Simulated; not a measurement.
Results of a calculation; reference values are marked as such.
Polarisability of the radium ion Ra8+, [Hg], at imaginary frequency. Level of theory: scalar-relativistic Kohn-Sham, PBE, spin-polarised, spherical densities, finite nucleus; Fermi nuclear charge, rms radius 5.7211 fm (a radial shooting solver on a logarithmic mesh with Libxc functionals). Response by self-consistent Sternheimer equations with the Hartree and adiabatic LDA kernel, the relativistic mass of each level held fixed and spin-orbit coupling left out.

w (hartree)  alpha1(iw) (bohr^3)  alpha2(iw) (bohr^5)
0.00266                    3.148                4.214
0.0143                     3.147                4.214
0.0360                     3.145                4.213
0.0697                     3.137                4.210
0.118                      3.118                4.201
0.186                      3.076                4.181
0.280                      2.991                4.139
0.413                      2.834                4.055
0.605                      2.571                3.890
0.892                      2.188                3.579
1.35                       1.721                3.038
2.12                       1.234                2.246
3.59                      0.7523                1.353
6.94                      0.3306               0.5921
17.5                     0.08602               0.1337

Static values: alpha1 = 3.148 bohr^3 (0.4664 angstrom^3; uncoupled 5.530), alpha2 = 4.214 bohr^5, alpha3 = 14.36 bohr^7. C6 = 12.29, C8 = 97.86, triple-dipole C9 = 25.81 atomic units. One-pole (London) frequency 4 C6 / (3 alpha1^2) = 1.654 hartree, against 4.446 for minus the highest occupied eigenvalue.

Cost: the calculation behind this took 1.8 s on one thread (processor not recorded).
